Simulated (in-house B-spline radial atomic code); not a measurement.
Fl²⁺. Computed with a B-spline radial atomic code. Model: all-electron spherical atom, spin shells full or empty, radial basis limit, no spin-orbit coupling, Breit or QED, empty-state partial waves extrapolated as (l+1/2)^-4, RPA, G0W0 and static COHSEX of the highest shell as one setting changes (uncorrelated shells keep exact exchange).

Configuration taken from the isoelectronic series.

Without the two-electron picture change, core correlation of heavy ions comes too large.

Given: element Fl; charge 2; filled core Rn; hamiltonian one-electron scalar X2C; mean-field start Hartree-Fock; highest l of empty states 9; nuclear rms radius 6.1036 fm; highest mean-field shell 7s.

Shell: 5f 7 7, 6d 5 5, 7s 1 1 (electrons up and down).

| natural log step of frequency grid | RPA correlation energy (hartree) | G0W0 level (eV) | G0W0 minus most complete (meV) | RPA minus most complete (millihartree) | linearised minus solved G0W0 (meV) |
| --- | --- | --- | --- | --- | --- |
| 0.25 | -10.517 | -35.69 | 0 | 0 | -0.2 |
| 0.4 | ? | ? | ? | ? | ? |
| 0.6 | -10.517 | -35.69 | 0 | 0 | -0.2 |
| 0.9 | ? | ? | ? | ? | ? |
| 1.3 | -10.514 | -35.69 | -0.5 | 2.7 | -0.2 |
| 1.8 | -10.517 | -35.677 | 12.5 | -0.4 | -0.2 |
| 2.5 | -10.479 | -35.649 | 41.2 | 38 | -0.2 |
| 3.5 | -10.503 | -35.683 | 7.2 | 14 | 0.8 |

(1) What follows for natural log step of frequency grid = 0.4?

(2) What follows for natural log step of frequency grid = 0.9?

## Answers

(1) RPA correlation energy -10.517 hartree; G0W0 level -35.69 eV; G0W0 minus most complete 0 meV; RPA minus most complete 0 millihartree; linearised minus solved G0W0 -0.2 meV.

(2) RPA correlation energy -10.517 hartree; G0W0 level -35.69 eV; G0W0 minus most complete 0 meV; RPA minus most complete 0.1 millihartree; linearised minus solved G0W0 -0.2 meV.

Timing: 8 timed runs behind this needed 4.8 to 21 s of wall time each (median 7.9 s), on one thread of Arm Neoverse N1. The hosts were shared, so the times are rough.
